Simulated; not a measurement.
Computed with an electronic-structure code on PBE0-D4/def2-TZVP structures; ΔE is electronic, products minus reactants. CBS: MP2 limit from def2 TZ/QZ plus the TZ coupled-cluster correction, frozen cores. This one scheme is used for every species. Functionals use def2-TZVPP. Open shells (•) are unrestricted, without spin–orbit coupling. Each species was taken in one conformer, which may not be the lowest.

Reaction (homolysis of the O–Si bond): `C[SiH](O)O[SiH3]` → `C[SiH]([O])O`• + `[SiH3]`•

Problem. What is ΔE at CCSD(T)/CBS? (Estimate.)

Solution. Computed: +562.3 kJ/mol.

Problem. What do these levels give: PBE-D4, PBE0-D4, CAM-B3LYP-D4, ωB97M-V, PBE-QIDH, r2SCAN, PBE0, BHLYP, MP2/def2-SVP, HF/def2-TZVPP, SCS-MP2/def2-QZVPP, HF/CBS(def2)? (Estimate.)

Solution. The calculation gave: PBE-D4 509.5, PBE0-D4 523.1, CAM-B3LYP-D4 540.6, ωB97M-V 550.0, PBE-QIDH 547.4, r2SCAN 512.2, PBE0 515.4, BHLYP 518.6, MP2/def2-SVP 552.1, HF/def2-TZVPP 426.8, SCS-MP2/def2-QZVPP 584.4, HF/CBS(def2) 429.8 kJ/mol.

Largest T1 diagnostic among the species: 0.018.

From PBE to PBE0 (25 % exact exchange), in def2-TZVPP and without D4, ΔE moves by +14.5 kJ/mol. At CCSD(T), def2-SVP lies −45.2 kJ/mol from the extrapolated value and def2-TZVPP −17.8 kJ/mol: correlation converges slowly with the basis, and small sets miss more of it in the bonded molecule than in its fragments. In def2-TZVPP, CCSD(T) changes the Hartree–Fock value by +117.6 kJ/mol (the triples alone add +7.6 kJ/mol) and MP2 changes it by +157.1 kJ/mol; breaking electron pairs costs correlation energy, which Hartree–Fock lacks.

Wall times of runs on species here (4 to 13 atoms): PBE-D4/def2-TZVPP single point (3 runs), 0.6 to 4.3 s each on 2 to 4 threads; CCSD(T)/def2-SVP single point (3 runs), 0.41 to 8.5 s each on 2 to 4 threads; CCSD(T)/def2-QZVPP single point, 18 s on 2 threads; CCSD(T)/def2-TZVPP single point (3 runs), 2.5 s to 4.8 min each on 2 to 4 threads. They ran on various AMD EPYC and Arm Neoverse processors. The hosts were shared, and the program was a development build.
